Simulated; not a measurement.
The numbers below are computed, except where a source is named.
Kinetic energies: the exact non-interacting value of the Kohn-Sham orbitals and orbital-free approximations, as 100 (|E| - |E exact|)/|E exact|, negative where the magnitude is too small. Species: Bi [Hg] 6p3; Th86+ [He] 2s2; Yb [Xe] 4f14 6s2; Ar3+ [Ne] 3s2 3p3. Code: a radial shooting solver on a logarithmic mesh with Libxc functionals. Model: non-relativistic Kohn-Sham, exchange-only LDA, spin-polarised, spherical densities, point nucleus. Every spin shell is full or empty, so the densities are truly spherical. Functionals are evaluated on that one density, not self-consistently.

functional            Bi    Th86+       Yb     Ar3+
exact (hartree)  20081.8  9975.38  13380.9  521.599
Thomas-Fermi       -4.55   -11.34    -4.89    -7.11
von Weizsacker    -65.06   -13.97   -62.94   -41.06
LC94               +0.03    -1.71    -0.06    +0.14
revAPBEK           +0.18    -0.94    +0.12    +0.60
Perdew 92          -0.66    -1.76    -0.77    -0.55
Thakkar            -0.79    -1.56    -0.81    -0.11
Pearson            -0.82    -5.64    -0.95    -1.48
LKT               +15.68   +47.46   +16.67   +29.46
DePristo-Kress     -0.19    -2.80    -0.26    +0.06
Ernzerhof          -0.47    +0.12    -0.55    +0.03

Time and hardware: 4 timed runs behind this took 0.09 to 0.44 s of wall time each, on one thread (processor not recorded).
